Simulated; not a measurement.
Results of a calculation; reference values are marked as such.
Exchange energies: the exact (Fock) value of the Kohn-Sham orbitals and density-functional approximations, in hartree. Species: Bh14+ [Rn] 5f7; Ra+ [Rn] 7s1; Cl2+ [Ne] 3s2 3p3; Te4+ [Kr] 4d10 5s2. Level of theory: non-relativistic Kohn-Sham, exchange-only PBE, spin-polarised, spherical densities, point nucleus (a radial shooting solver on a logarithmic mesh with Libxc functionals). Every spin shell is full or empty, so the densities are truly spherical. Functionals are evaluated on that one density, not self-consistently.

functional,Bh14+,Ra+,Cl2+,Te4+
exact,-541.098,-401.166,-26.8791,-167.566
LDA,-522.67,-386.37,-24.763,-159.52
B88,-541.28,-401.25,-26.875,-167.61
PW91,-541.16,-401.18,-26.843,-167.56
OPTX,-552.94,-408.99,-26.898,-169.71
AM05,-523.56,-387.08,-25.026,-160.08
SOGGA,-532.21,-394.03,-25.937,-163.79
B86b,-540.86,-400.97,-26.898,-167.56
EV93,-537.98,-398.82,-27.193,-167.08
APBE,-542.02,-401.91,-27.033,-168.08
SCAN,-540.84,-401.19,-26.952,-167.84
MS2,-537.29,-398.33,-26.900,-166.57
Tao-Mo,-536.53,-397.67,-26.834,-166.21
MVS,-541.08,-401.27,-26.818,-167.68

Run times: 4 timed runs behind this took 0.17 to 0.44 s of wall time each, on one thread (processor not recorded).
